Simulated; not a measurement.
A set of 12 reactions (redistribution), with CCSD(T)/CBS values in kJ/mol:

| reaction | ΔE |
| --- | --- |
| `C=N[SiH](C)Cl` + `C#[C][SnH3]` → `C#C[SiH](C)Cl` + `C=[N][SnH3]` | 40.3 |
| `[F][GeH]([F])[Cl]` + `CCOB(C)F` → `[CH3][GeH]([F])[Cl]` + `CCOB(F)F` | -70.4 |
| `F[SiH]1C=N1` + `NB1OCO1` → `N[Si]1(F)C=N1` + `B1OCO1` | 26.1 |
| `CC1=CC(C(F)(F)F)=[O+][Ti-]([F])([F])([Cl])[O]1` + `C[S][Ti]([OH])([Cl])[Cl]` → `C[S][Ti]([F])([F])[Cl]` + `CC1=CC(C(F)(F)F)=[O+][Ti-]([OH])([Cl])([Cl])[O]1` | 16.9 |
| `[BH2][SnH2][C]#C` + `CNB(C)N` → `BNB(C)N` + `C#[C][SnH2][CH3]` | -213.5 |
| `C=CB(N)[SiH2]F` + `CO[SiH2]S[SiH3]` → `CO[SiH2]S[SiH2]F` + `C=CB(N)[SiH3]` | -9.8 |
| `N[C](=O)[SnH3]` + `[SiH3]O[SiH2][SiH3]` → `[SiH3][SiH2][O][SnH3]` + `NC(=O)[SiH3]` | 59.1 |
| `C[Si]([SiH3])(Cl)Cl` + `CC[Se]C` → `C[Si](C)(Cl)Cl` + `CC[Se][SiH3]` | -116.8 |
| `CB(N)Cl` + `NBCN` → `CB(Cl)CN` + `NBN` | 24.5 |
| `[CH3][GeH]([F])[Br]` + `O=C=[N][AlH][F]` → `[CH3][GeH]([F])[N]=C=O` + `[F][AlH][Br]` | 13.0 |
| `C=CB(S)Cl` + `CC[SiH](O)O` → `CCB(S)Cl` + `C=C[SiH](O)O` | 10.6 |
| `FC[SiH2][SnH3]` + `[NH2][GeH3]` → `N[SiH2][SnH3]` + `F[CH2][GeH3]` | -32.1 |

Gas-phase electronic energies from the program, PBE0-D4/def2-TZVP geometries. CBS: MP2 limit from def2 TZ/QZ plus the TZ coupled-cluster correction, frozen cores. This one scheme is used for every species. DFT in def2-TZVPP. B3LYP here is the variant with VWN-RPA as its local correlation; programs differ in this. Elements past krypton have def2 core potentials. For Br, Ge, Se, Sn, Ti outer-core shells are correlated without core-valence functions, which leaves a few kJ/mol of doubt a bond. Scalar relativity is left out up to krypton. Each species was taken in one conformer, which may not be the lowest.

(1) Give the mean, mean absolute and largest difference (level minus CCSD(T)/CBS, kJ/mol) for: PBE-D4, r2SCAN-D4, PBE0-D4, ωB97M-V, B2PLYP, r2SCAN, PBE0, B3LYP, MP2/def2-TZVPP, SCS-MP2/def2-TZVPP, CCSD/def2-TZVPP, HF/def2-QZVPP, HF/CBS(def2), MP2/CBS(def2). (Best estimate.)

The largest T1 diagnostic in the set is 0.025, for `C[S][Ti]([OH])([Cl])[Cl]` (customary mark 0.02).

CCSD(T)/CBS is a level of theory with its own doubt, and the functionals carry their triple-zeta basis error, so these figures describe this set and don't rank the functionals.

## Answers

(1) Computed: 
| level | mean | mean absolute | largest |
| --- | --- | --- | --- |
| PBE-D4 | 2.9 | 5.3 | 13.2 |
| r2SCAN-D4 | 1.1 | 2.9 | 7.2 |
| PBE0-D4 | 2.5 | 3.2 | 9.0 |
| ωB97M-V | 1.1 | 2.2 | 4.4 |
| B2PLYP | 1.7 | 2.0 | 5.3 |
| r2SCAN | 1.2 | 2.8 | 7.4 |
| PBE0 | 2.7 | 3.1 | 10.2 |
| B3LYP | 2.8 | 3.6 | 9.1 |
| MP2/def2-TZVPP | 0.4 | 2.3 | -6.2 |
| SCS-MP2/def2-TZVPP | 1.3 | 1.5 | 3.4 |
| CCSD/def2-TZVPP | 1.9 | 2.0 | 5.2 |
| HF/def2-QZVPP | 2.5 | 3.5 | 9.2 |
| HF/CBS(def2) | 2.5 | 3.4 | 9.1 |
| MP2/CBS(def2) | -1.2 | 2.4 | -8.4 |

Wall times of runs on species here (4 to 19 atoms): PBE-D4/def2-TZVPP single point (48 runs), 0.55 to 4.4 s each on 2 to 11 threads, plus one NVIDIA H100 GPU for 6 of the runs; B97M-V/def2-TZVPP single point (36 runs), 1.6 to 15 s each on 2 to 11 threads, plus one NVIDIA H100 GPU for 3 of the runs; MP2/def2-QZVPP single point (44 runs), 2.8 to 45 s each on 2 to 11 threads, plus one NVIDIA H100 GPU for 5 of the runs; PBE0-D4/def2-TZVP vibrational analysis (34 runs), 14 s to 4.2 min each on 2 to 4 threads, plus one NVIDIA H100 GPU for one of the runs. They ran on various AMD EPYC, Arm Neoverse and Intel Xeon processors (where recorded). Some hosts and some GPUs were shared with other jobs. The program was a development build.
